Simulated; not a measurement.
Effect of the nuclear size on the curium ion Cm+, [Rn] 5f7 7s2. All-electron calculation, Dirac Kohn-Sham, PBE, spin-unpolarised, spherical densities, finite nucleus; open shells are shared between the two j in proportion to 2j + 1; Fermi nuclear charge, rms radius 5.8153 fm. Program: a radial shooting solver on a logarithmic mesh with Libxc functionals. The rms radius is varied about that value; shifts are against it.

rms radius (fm),total energy shift (eV),density at nucleus (e/bohr^3),1s1/2 shift (meV),2s1/2 shift (meV),5p1/2 shift (meV),6s1/2 shift (meV),6p1/2 shift (meV),7s1/2 shift (meV),7p1/2 (empty) shift (meV)
5.1116,-122,9.401e+06,-46600,-8210,-7.44,-26.1,0.887,-2.29,0.928
5.414,-70.3,9.069e+06,-26900,-4730,-4.29,-15.1,0.510,-1.32,0.534
5.8153,0,8.671e+06,0.000,0.000,0.000,0.000,0.000,0.000,0.000
6.0305,38.5,8.476e+06,14700,2590,2.36,8.23,-0.277,0.722,-0.292
6.7399,169,7.904e+06,64600,11400,10.4,36.1,-1.21,3.17,-1.28

Slopes of the eigenvalues against <r^2> in GHz/fm^2, as finite differences over the two radii next to the reference (eigenvalue slopes, not the field-shift constants of lines): 1s1/2 1430000, 2s1/2 251000, 5p1/2 228, 6s1/2 798, 6p1/2 -27.0, 7s1/2 70.0, 7p1/2 (empty) -28.3.

Cost: 5 timed runs behind this took 0.3 s of wall time each, on one thread (processor not recorded).
